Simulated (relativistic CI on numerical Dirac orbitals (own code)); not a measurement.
Calculated levels, Bh²⁴⁺

Calculated at this level of theory: Dirac-Coulomb-Breit CI, KLI orbitals optimised for each configuration, a model potential for QED, unscaled Slater integrals (own radial code, finite nucleus).

CI space (outside the closed core [Xe] 4f14): 5d10.5f3.6s2, 5d10.5f4.6s, 5d10.5f3.6s.6p, 5d10.5f2.6s2.6p, 5d10.5f3.6s.6d, 5d10.5f2.6s2.5g, 5d10.5f2.6s.6p2, 5d9.5f4.6s2, 5d10.5f4.6d, 5d10.5f3.6s.6f, 5d10.5f2.6s2.6d, 5d10.5f.6s2.6p.6d, 5d10.5f.6s2.5g.6p, 5d10.5f2.6s2.7s, 5d10.5f3.6s.7s, 5d10.5f2.6s2.6f, 5d10.5f2.6s2.7p, 5d10.5f.6s2.6p.6g, 5d10.5f.6s2.6d.6f, 5d10.5f2.6s2.8s, 5d10.5f2.6s2.7f, 5d10.5f2.6s2.9s, 5d10.5f.6s2.6p2, 5d10.5f.6s.6p3, 5d10.6s2.6p3, 5d10.5f.6s.6p2.6d, 5d10.6s2.5g.6p2, 5d10.5f.6s2.6d2, 5d10.5f.6s.6p.6d2, 5d10.6s2.6p.6d2, 5d10.5f.6s.6d3, 5d10.6s2.5g.6d2. Double excitations out of closed p, d and f shells are left out; levels of such configurations are missing from the list, as are those of other unlisted configurations, and high levels can miss mixing partners.

The lowest level is 5d10.5f3.6s2 4I°_9/2, with 67 % of that term; Hund's rules for 5d10.5f3.6s2 give 4I° with J = 9/2, in agreement.

| No. | Configuration | Term | J | E (eV) | % | Landé g | Lifetime (s) |
| --- | --- | --- | --- | --- | --- | --- | --- |
| 1 | 5d10.5f3.6s2 | 4I° | 9/2 | 0.0000 | 67 | 0.796 |  |
| 2 | 5d10.5f3.6s2 | 4F° | 3/2 | 3.1386 | 40 | 0.772 |  |
| 3 | 5d10.5f3.6s2 | 4I° | 11/2 | 4.8178 | 90 | 0.976 | 5.30e-04 |
| 4 | 5d10.5f3.6s2 | 4G° | 5/2 | 5.1310 | 48 | 0.783 | 1.06e-01 |
| 5 | 5f4(5I).6s | 6I | 7/2 | 5.6191 | 63 | 0.547 | 3.42e-03 |
| 6 | 5d10.5f3.6s2 | 2G° | 9/2 | 6.6755 | 35 | 1.004 | 7.35e-04 |
| 7 | 5f4(5I).6s | 6I | 9/2 | 7.1388 | 47 | 0.898 | 3.83e-04 |
| 8 | 5d10.5f3.6s2 | 4I° | 13/2 | 7.4476 | 55 | 1.036 | 4.30e-03 |
| 9 | 5d10.5f3.6s2 | 4S° | 3/2 | 7.7007 | 42 | 1.343 | 1.21e-03 |
| 10 | 5d10.5f3.6s2 | 4F° | 5/2 | 7.7137 | 64 | 0.968 | 1.05e-03 |
| 11 | 5d10.5f3.6s2 | 2G° | 7/2 | 7.9559 | 52 | 1.005 | 1.65e-03 |
| 12 | 5f4(3F).6s | 4F | 3/2 | 8.8820 | 37 | 0.600 | 2.76e-05 |
| 13 | 5d10.5f3.6s2 | 2K° | 15/2 | 9.1554 | 44 | 1.064 | 2.87e-02 |
| 14 | 5d10.5f3.6s2 | 4G° | 7/2 | 9.2077 | 63 | 1.064 | 9.00e-04 |
| 15 | 5f4(3F).6s | 4F | 5/2 | 9.3597 | 22 | 1.192 | 1.36e-05 |
| 16 | 5f4(5I).6s | 6I | 11/2 | 10.1532 | 73 | 1.038 | 8.03e-04 |
| 17 | 5d10.5f3.6s2 | 4D° | 1/2 | 10.3733 | 57 | 0.283 | 8.16e-04 |
| 18 | 5d10.5f3.6s2 | 4D° | 3/2 | 10.4158 | 44 | 1.060 | 9.16e-04 |
| 19 | 5d10.5f3.6s2 | 4D° | 5/2 | 10.4359 | 39 | 1.131 | 7.60e-04 |
| 20 | 5d10.5f3.6s2 | 2H° | 11/2 | 10.4549 | 41 | 1.060 | 4.06e-03 |
| 21 | 5f4(5I).6s | 6I | 9/2 | 10.9482 | 37 | 0.950 | 4.32e-05 |
| 22 | 5d10.5f3.6s2 | 4F° | 9/2 | 11.1290 | 29 | 1.129 | 1.37e-03 |
| 23 | 5d10.5f3.6s2 | 2K° | 13/2 | 11.3935 | 50 | 1.017 | 3.17e-04 |
| 24 | 5f4(5F).6s | 6F | 1/2 | 11.4444 | 72 | -0.448 | 1.48e-04 |
| 25 | 5f4(3G).6s | 4G | 7/2 | 11.9376 | 29 | 0.980 | 4.83e-05 |
| 26 | 5f4(5I).6s | 6I | 13/2 | 11.9409 | 57 | 1.087 | 1.53e-03 |
| 27 | 5f4(5F).6s | 6F | 3/2 | 12.1684 | 40 | 0.700 | 3.17e-05 |
| 28 | 5f4(5G).6s | 6G | 5/2 | 12.5564 | 44 | 0.896 | 2.19e-05 |
| 29 | 5d10.5f3.6s2 | 2H° | 9/2 | 12.8647 | 39 | 1.073 | 2.88e-04 |
| 30 | 5f4(3K).6s | 4K | 15/2 | 12.9253 | 34 | 1.097 | 1.05e-02 |

Energies count from the lowest computed level; ° marks odd parity; lifetimes are radiative, by E1, M1, E2, M2, E3 decay to levels of this space only; some are left blank where a channel outside the calculation adds to the decay or the decay crosses a small, uncertain gap. Percentages are summed over parent terms; the parents shown are those of the largest component, closed shells are left out there.

The mean weight of the leading LS term, summed over parents, in these 30 levels is 48 %, and that of the leading jj configuration (from the same eigenvectors) 86 %, so jj coupling describes them better and the LS labels are nominal.

At this charge transitions that keep the count of f electrons are usually good to a few per cent. Terms inside the open d or f shell come out 10 to 20 % too wide with unscaled integrals. Levels that differ in their count of f electrons can be misplaced by several ten thousand cm⁻¹, since the correlation energy of f electrons is missing or only estimated; rates across such gaps can be off by orders of magnitude.

LS names give the leading component of a level, which can be under half, so a name can repeat, a term be missing and a line seem to break the LS rules.

Cost: the calculation behind this took 10 s on one thread of AMD EPYC 7R13 (Zen 3). The host was shared with other jobs.
